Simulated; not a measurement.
Th III, configuration [Rn] 6d1 7s1 (not the ground configuration). All-electron calculation, scalar-relativistic Kohn-Sham, BLYP, spin-polarised, spherical densities, finite nucleus; open shells are filled with parallel spins first (spin-orbit coupling, left out, can overturn this in heavy ions); Fermi nuclear charge, rms radius 5.7848 fm. Program: a radial shooting solver on a logarithmic mesh with Libxc functionals.

Unscreened Slater integrals over Kohn-Sham orbitals (eV). They are taken over the spin-up orbitals.

integral     value
F0(7s,7s)   7.0006
F0(7s,6d)   7.7129
G2(7s,6d)   2.8336
F0(7s,6p)   8.3931
G1(7s,6p)  0.93585
F0(7s,6s)   8.6223
G0(7s,6s)  0.42630
F0(6d,6d)   9.0206
F2(6d,6d)   4.8551
F4(6d,6d)   3.2633
F0(6d,6p)   10.412
F2(6d,6p)   4.9843
G1(6d,6p)   5.3486
G3(6d,6p)   3.3786
F0(6d,6s)   10.850
G2(6d,6s)   2.6360
F0(6p,6p)   13.169
F2(6p,6p)   7.2167
F0(6p,6s)   14.310
G1(6p,6s)   8.9946
F0(6s,6s)   15.973

Derived for the open shells (J is the average intra-shell exchange parameter used in DFT+U). 6d: Racah B = F2/49 - 5 F4/441 = 0.06208 eV, C = 35 F4/441 = 0.2590 eV, C/B = 4.17, F4/F2 = 0.672, J = (F2 + F4)/14 = 0.5799 eV.

Run time: the run behind this needed 0.34 s on one thread (processor not recorded).
